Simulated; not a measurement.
Values are calculated unless marked as measured or tabulated.
Bh, configuration [Rn] 5f14 6d5 7s2.

Level of theory: non-relativistic Kohn-Sham, PBE, spin-polarised, spherical densities, point nucleus; open shells are filled with parallel spins first (spin-orbit coupling, left out, can overturn this in heavy ions); relativity is left out, which matters for an element this heavy (a radial shooting solver on a logarithmic mesh with Libxc functionals).

Energy parts (eV):
| part | energy |
|---|---|
| total | -999730.34 |
| kinetic | 999558.63 |
| electron-nucleus | -2371336.06 |
| Hartree | 387236.93 |
| exchange-correlation | -15189.84 |

Orbitals (lengths in bohr, moments of r in powers of bohr):
orbital  occ.  eigenvalue (eV)      <r^2>       <r^4>
1s up       1        -137469.9  0.0002662   1.782e-07
1s down     1        -137469.9  0.0002662   1.782e-07
2s up       1        -24585.63   0.004041  0.00002720
2s down     1        -24585.48   0.004041  0.00002720
2p up       3        -23907.07   0.002955  0.00001671
2p down     3        -23906.94   0.002955  0.00001671
3s up       1        -6513.159    0.02380   0.0008347
3s down     1        -6513.105    0.02380   0.0008346
3p up       3        -6169.799    0.02155   0.0007129
3p down     3        -6169.750    0.02155   0.0007129
3d up       5        -5527.977    0.01607   0.0004406
3d down     5        -5527.888    0.01607   0.0004406
4s up       1        -1780.991     0.1014     0.01445
4s down     1        -1780.907     0.1014     0.01445
4p up       3        -1613.954     0.1003     0.01440
4p down     3        -1613.861     0.1003     0.01439
4d up       5        -1300.265    0.09596     0.01383
4d down     5        -1300.149    0.09596     0.01383
4f up       7        -859.1247    0.08307     0.01158
4f down     7        -859.0151    0.08306     0.01158
5s up       1        -411.0274     0.3956      0.2170
5s down     1        -410.8195     0.3956      0.2170
5p up       3        -339.9029     0.4199      0.2484
5p down     3        -339.6990     0.4198      0.2482
5d up       5        -211.6903     0.4844      0.3459
5d down     5        -211.4693     0.4838      0.3444
5f up       7         -52.2648     0.7316      0.9366
5f down     7         -51.7996     0.7213      0.9005
6s up       1         -60.8605      1.901       5.168
6s down     1         -58.7071      1.870       5.009
6p up       3         -39.5472      2.329       8.034
6p down     3         -37.0437      2.295       7.856
6d up       5          -8.3851      4.745       40.34
6d down     0          -5.6280      5.298       55.87
7s up       1          -4.8999      14.93       352.2
7s down     1          -3.7962      17.86       520.7

The highest occupied level is 7s down at -3.796 eV. The configuration is held as typed, so some empty levels lie below it. The density falls to 0.001 e/bohr^3 at r = 5.05 bohr. Spin moment in Bohr magnetons: 5. Summed over all electrons, <r^2> = 95.77 bohr^2, which gives a Langevin (diamagnetic) susceptibility term of -75.9 x 10^-6 cm^3/mol. The spin density at the nucleus is -0.557 e/bohr^3 (1s -0.026, 2s -0.127, 3s -0.172, 4s 0.007, 5s 0.447, 6s -4.955, 7s 4.269). Virial ratio -V/T = 2.00017. The electron density at the nucleus is 8.887e+05 e/bohr^3.

Run time: the run behind this needed 0.26 s of wall time on one thread (processor not recorded).
